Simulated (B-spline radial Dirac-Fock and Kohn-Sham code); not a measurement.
# EELS cross sections of the At M5 (3d5/2) edge

System: atomic astatine, [Xe] 4f14 5d10 6s2 6p5. Level of theory: the first Born approximation with generalised oscillator strengths from a Dirac-Hartree-Slater potential (longitudinal and transverse terms; continuum final states only, so no white lines or fine structure); an atomic code on a B-spline grid. The edge is taken at 2787.0 eV (tabulated value).

The run's input, task.json:

```json
{"items": [{
  "Z": 85,
  "q": 0,
  "cfg": [[1, 0, 2], [2, 0, 2], [2, 1, 6], [3, 0, 2], [3, 1, 6], [3, 2, 10], [4, 0, 2], [4, 1, 6], [4, 2, 10], [4, 3, 14], [5, 0, 2], [5, 1, 6], [5, 2, 10], [6, 0, 2], [6, 1, 5]],
  "A": 210,
  "rrms": 5.5391,
  "do": "eels",
  "beams": [[60, 10], [60, 20], [60, 50], [80, 20], [100, 5], [100, 10], [100, 50], [100, 100], [120, 100], [200, 10], [200, 100], [300, 5], [300, 20], [300, 50]],
  "edges": {"M5": 2787.0}
}]}
```

Command: `python xray2_run.py task.json out`

Edge shape dσ/dE in barn per eV:

| E − edge (eV) | 60 kV, 20 mrad | 100 kV, 100 mrad | 120 kV, 100 mrad |
| --- | --- | --- | --- |
| 1 | 0.0231 | 0.168 | 0.163 |
| 3 | 0.0452 | 0.280 | 0.269 |
| 6 | 0.159 | 0.771 | 0.729 |
| 10 | 0.703 | 3.09 | 2.90 |
| 15 | 1.18 | 5.11 | 4.79 |
| 20 | 1.05 | 4.57 | 4.28 |
| 30 | 0.912 | 4.01 | 3.76 |
| 40 | 0.851 | 3.77 | 3.54 |
| 50 | 0.797 | 3.55 | 3.33 |
| 65 | 0.741 | 3.34 | 3.13 |
| 80 | 0.712 | 3.23 | 3.04 |
| 100 | 0.683 | 3.13 | 2.95 |
| 125 | 0.647 | 3.01 | 2.83 |
| 150 | 0.618 | 2.91 | 2.74 |
| 200 | 0.568 | 2.75 | 2.59 |
| 250 | 0.521 | 2.60 | 2.45 |
| 300 | 0.480 | 2.46 | 2.33 |

For the first setting the maximum lies 15 eV above the edge. The intensity 300 eV above the edge is 41 % of the maximum.

Values without a named source are computed, but for edge energies of neutral atoms, which are taken from tables.
